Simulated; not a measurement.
Task: These are the eigenvalues of the occupied orbitals of an atom or ion with whole-number occupations (eV). All-electron calculation, scalar-relativistic Kohn-Sham, PBE, spin-polarised, spherical densities, point nucleus. Program: a radial shooting solver on a logarithmic mesh with Libxc functionals.

1s down: -146719.1
1s up: -146719.1
2s up: -28487.12
2s down: -28487.07
2p up: -22721.20
2p down: -22721.15
3s up: -7417.670
3s down: -7417.187
3p up: -5852.972
3p down: -5852.452
3d up: -4703.136
3d down: -4702.709
4s up: -2006.583
4s down: -2006.256
4p up: -1498.411
4p down: -1498.143
4d up: -1060.245
4d down: -1059.939
4f up: -620.1121
4f down: -619.6344
5s up: -483.1867
5s down: -481.7303
5p up: -319.9779
5p down: -318.1630
5d up: -168.9248
5d down: -166.8791
6s up: -86.1126
6s down: -84.0751
6p up: -47.2135
6p down: -45.2440
5f up: -30.8435
5f down: -28.6895
6d up: -16.7230

Which element is it, and in what charge state? The configuration may be excited. Open shells, if any, are filled with parallel spins first.

Result: Z = 101, mendelevium, charge +2: Md2+ in [Rn] 5f11 6d2. The list shows which subshells hold electrons but not how many an open one holds; the 1s level, -5391.8 hartree, gives Z - s = 103.8 by -(Z - s)^2/2, which with screening and relativity narrows Z to a few neighbours, and the depths of the outer levels then fix element, charge and occupations together.

Timing: the calculation behind this took 0.3 s of wall time on one thread (processor not recorded).
